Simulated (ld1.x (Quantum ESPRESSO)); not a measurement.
## Building the PAW potential for Ac (Z = 89) (PBEsol, scalar-relativistic).

actinium, PAW, made with ld1.x (Quantum ESPRESSO) 7.5 (PBEsol, scalar-relativistic). Core [Xe] 4f14 5d10, reference 5f0 6s2 6p6 6d1 7s1 7p0 (charge +1). Waves: 6s (bound): rcut 2.00, rcutus 2.55 bohr; 7s (bound): rcut 2.00, rcutus 2.55 bohr; 6p (bound): rcut 2.85, rcutus 3.60 bohr; 7p (bound, empty): rcut 2.85, rcutus 3.60 bohr; 6d (bound): rcut 2.00, rcutus 2.75 bohr; 6d channel at 0.15 Ry: rcut 2.00, rcutus 2.75 bohr; 5f (bound, empty): rcut 2.00, rcutus 2.25 bohr; 5f channel at 1.15 Ry: rcut 2.00, rcutus 2.25 bohr. Local part: all-electron potential smoothed inside 1.70 bohr (lloc = -1). Core correction: Bessel-smoothed model core inside 1.55 bohr. Augmentation charge: BESSEL, radius 1.65 bohr.

All-electron outer shells of the reference configuration (PBEsol, scalar-relativistic, ld1.x):

```
shell  level (eV)  outermost node (bohr)  outermost maximum (bohr)
   5p     -180.90                   0.43                      0.75
   5d      -85.93                   0.45                      0.86
   6s      -46.45                   0.83                      1.45
   6p      -25.91                   0.95                      1.75
   7s       -8.71                   1.89                      3.57
   6d       -7.48                   1.17                      2.58
   5f       -5.64                   0.47                      1.25
   7p       -5.11                   2.36                      4.65
```

Problem. Is the overlap operator S = 1 + Σ q|β⟩⟨β| positive definite (Bessel basis up to 400 Ry)?

Solution. No: its lowest eigenvalue is -0.598, in the s channel, so the generalised eigenproblem breaks down once the basis is large enough.

Its largest configuration-test error is +2.8 meV (5f0 6s2 6p6 6d1 7s2 7p0). Test run stopped at test 2 of 7 (negative rho).

The ghost test of this file was not conclusive. Its overlap operator is not positive definite in a basis up to 400 Ry (lowest eigenvalue s -0.60, p -0.47), so the file is unfit for use: the generalised eigenproblem breaks down once the basis is large enough, and its test numbers describe a broken file.

Timing: the run behind this needed 3 s (wall time) on one thread (processor not recorded).
